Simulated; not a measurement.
# Molecular dynamics of C₂H₈FNSi

input.yaml

```yaml
crystal:
  periodic: [false, false, false]
  atoms:
    - { symbol: Si, position_ang: [-0.561, 1.2993, 0.2482] }
    - { symbol: F, position_ang: [0.3537, 2.2434, -1.2531] }
    - { symbol: "N", position_ang: [0.2355, -0.1555, 0.3587] }
    - { symbol: C, position_ang: [0.2401, -1.3463, 1.151] }
    - { symbol: C, position_ang: [0.2126, -0.2416, -1.0959] }
    - { symbol: H, position_ang: [0.3622, 1.0613, -1.5502] }
    - { symbol: H, position_ang: [-1.8951, 1.4523, -0.3144] }
    - { symbol: H, position_ang: [-0.1992, 2.2355, 1.2953] }
    - { symbol: H, position_ang: [1.1562, -1.9079, 0.949] }
    - { symbol: H, position_ang: [0.2075, -1.0834, 2.2074] }
    - { symbol: H, position_ang: [-0.6162, -1.9913, 0.9208] }
    - { symbol: H, position_ang: [-0.6279, -0.8276, -1.481] }
    - { symbol: H, position_ang: [1.1316, -0.7383, -1.4359] }
magnetization:
  spin_polarized: true
basis:
  gaussian: { orbitals: STO-3G }
hamiltonian:
  xc: pbe0
  dispersion: d4
md:
  timestep: 0.5
  n_steps: 150
  ensemble: nve
  temperature: 300.0
  initial_velocities: maxwell_boltzmann
  seed: 537376
```

Launched with:

```bash
$ dft run input.yaml --threads 1 --pin off --max-ram 2048MiB --backend cpu --events-out ev --progress --plain --runs-dir out
```

It starts from a rough guess of a transition structure, not a stationary point.

Output, in part (step lines, the closing report, with atoms numbered from 0):

```
md step     0: t =     0.00 fs  T =   300.0 K  F+E_penalty+E_count = -14100.90669113 eV  E_kin = 0.426558 eV  conserved = -14100.48013314 eV  (24 SCF iters)
md step     1: t =     0.50 fs  T =   286.8 K  F+E_penalty+E_count = -14100.88688413 eV  E_kin = 0.407719 eV  conserved = -14100.47916528 eV  (29 SCF iters)
md step     2: t =     1.00 fs  T =   273.6 K  F+E_penalty+E_count = -14100.86645554 eV  E_kin = 0.388990 eV  conserved = -14100.47746543 eV  (29 SCF iters)
md step     3: t =     1.50 fs  T =   278.7 K  F+E_penalty+E_count = -14100.87208939 eV  E_kin = 0.396225 eV  conserved = -14100.47586464 eV  (28 SCF iters)
md step     4: t =     2.00 fs  T =   318.7 K  F+E_penalty+E_count = -14100.92844123 eV  E_kin = 0.453087 eV  conserved = -14100.47535464 eV  (28 SCF iters)
md step     5: t =     2.50 fs  T =   398.8 K  F+E_penalty+E_count = -14101.04342835 eV  E_kin = 0.567012 eV  conserved = -14100.47641637 eV  (28 SCF iters)
[... lines left out ...]
Total energy: -14102.09907468 eV, -518.2425822485 hartree
Atom 0 at    -0.253221     1.318383     0.121616 Å, force    -0.910567     2.791371     0.054663 eV/Å
Atom 1 at    -0.176975     2.881853    -0.823318 Å, force     0.726399    -3.884352     1.809922 eV/Å
Atom 2 at     0.403346    -0.347196    -0.009604 Å, force     0.483691     0.736734     1.233378 eV/Å
Atom 3 at    -0.113257    -1.023437     1.272185 Å, force     1.255735    -0.032516    -1.032830 eV/Å
Atom 4 at     0.521636    -1.118010    -1.269458 Å, force    -3.337460    -5.492108     3.253189 eV/Å
Atom 5 at     0.699549    -0.504426    -2.051659 Å, force     1.164963     3.130775    -3.497159 eV/Å
Atom 6 at    -1.653288     1.117089     0.118587 Å, force    -1.182744    -0.060840    -0.520468 eV/Å
Atom 7 at    -0.120149     1.547993     1.589756 Å, force     0.726429     0.529403    -1.207629 eV/Å
Atom 8 at     0.526266    -1.843693     1.606771 Å, force     0.402696    -0.755386    -0.679302 eV/Å
Atom 9 at    -0.023373    -0.359152     2.156454 Å, force    -0.581386     0.318551    -0.750418 eV/Å
Atom 10 at    -1.130146    -1.425248     1.166764 Å, force    -0.376652     0.150245     0.107825 eV/Å
Atom 11 at    -0.489046    -1.715624    -1.592153 Å, force     2.475452     1.493331     1.047715 eV/Å
Atom 12 at     1.331635    -1.921684    -1.235053 Å, force    -0.846558     1.074792     0.181112 eV/Å
Dipole moment:     0.032793    -0.150863    -0.017236 e Å
```

The steps, from the saved trajectory:

```
time (fs)  T (K)  potential energy less start (eV)  conserved less start (meV/atom)
      0.0    300                             0.000                             0.00
      2.5    399                            -0.137                             0.29
      5.0    770                            -0.671                            -0.29
      7.5   1020                            -1.022                             0.12
     10.0   1600                            -1.850                            -0.21
     12.5   1624                            -1.880                             0.23
     15.0   1936                            -2.334                            -0.57
     17.5   1471                            -1.660                             0.39
     20.0   1511                            -1.724                            -0.18
     22.5   1302                            -1.420                             0.33
     25.0   1905                            -2.289                            -0.56
     27.5   1819                            -2.156                             0.27
     30.0   1970                            -2.378                            -0.21
     32.5   1600                            -1.847                             0.17
     35.0   1584                            -1.832                            -0.43
     37.5   1254                            -1.354                             0.14
     40.0   1224                            -1.315                            -0.07
     42.5   1050                            -1.065                             0.09
     45.0   1190                            -1.269                            -0.35
     47.5   1144                            -1.201                            -0.11
     50.0   1218                            -1.305                             0.08
     52.5   1404                            -1.571                            -0.08
     55.0   1517                            -1.734                            -0.22
     57.5   1585                            -1.831                            -0.28
     60.0   1462                            -1.652                             0.06
     62.5   1477                            -1.676                            -0.14
     65.0   1377                            -1.530                             0.10
     67.5   1577                            -1.820                            -0.34
     70.0   1456                            -1.643                             0.11
     72.5   1517                            -1.734                            -0.28
     75.0   1141                            -1.192                             0.21
```

The run went to its last step. The conserved energy stayed within 0.66 meV per atom of its start (net change 0.21 meV per atom), so the integration is sound. The system heated up, since it started high on the potential surface and ran downhill. A run of 0.075 ps of so small a system gives no equilibrium averages. The orbitals stay closed-shell, which can raise the energy where a bond breaks towards radicals; this wasn't checked here. Limits of this set-up: minimal basis.

The step under study would form F2–H6, Si1–C5 and break Si1–F2, C5–H6. These pairs go: F2–H6 1.22 → 3.71 Å, Si1–C5 2.19 → 2.91 Å, Si1–F2 2.00 → 1.83 Å, C5–H6 1.39 → 1.01 Å. In the last frame they stand as before the step (other bonds may differ from the relaxed reactants and products). It ends as one piece, C2H8FNSi. Pairs count as bonded within 1.25 times the sum of covalent radii (0.12 Å more for H–H).

Last frame:

```xyz
13
Properties=species:S:1:pos:R:3
Si -0.253 1.318 0.122
F -0.177 2.882 -0.823
N 0.403 -0.347 -0.010
C -0.113 -1.023 1.272
C 0.522 -1.118 -1.270
H 0.700 -0.504 -2.052
H -1.653 1.117 0.119
H -0.120 1.548 1.590
H 0.526 -1.844 1.607
H -0.023 -0.359 2.156
H -1.130 -1.425 1.167
H -0.489 -1.716 -1.592
H 1.332 -1.922 -1.235
```

Time of the run: 9.7 min on 1 thread of Arm Neoverse V1, with other jobs on the host, peak memory 0.14 GiB.
